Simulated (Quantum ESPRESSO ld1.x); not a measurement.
Question: The mean radii <r> (bohr) of the occupied orbitals of an atom or ion are listed with their occupations. Method: Dirac Kohn-Sham, LDA (Slater exchange, VWN5 correlation), spin-unpolarised, spherical densities, point nucleus; computed with ld1.x of Quantum ESPRESSO 7.5.

| orbital | occ. | <r> |
|---|---|---|
| 1s1/2 | 2 | 0.01237 |
| 2s1/2 | 2 | 0.05081 |
| 2p1/2 | 2 | 0.04077 |
| 2p3/2 | 4 | 0.05166 |
| 3s1/2 | 2 | 0.1278 |
| 3p1/2 | 2 | 0.1190 |
| 3p3/2 | 4 | 0.1361 |
| 3d3/2 | 3 | 0.1157 |

Name the element and its charge. Open shells, if any, fill j = l - 1/2 first.

Answer: Z = 98, californium, charge +77: Cf77+ in [Ar] 3d3. The 1s radius gives Z: for a bare nucleus <r> = (2 gamma + 1)/(2Z) with gamma = sqrt(1 - (Z/c)^2), 0.01223 bohr for Z = 98, and screening makes it slightly larger (0.01237 here). The occupations add up to 21, and the charge is Z minus that.

The calculation behind this took 0.67 s of wall time on one thread (processor not recorded).
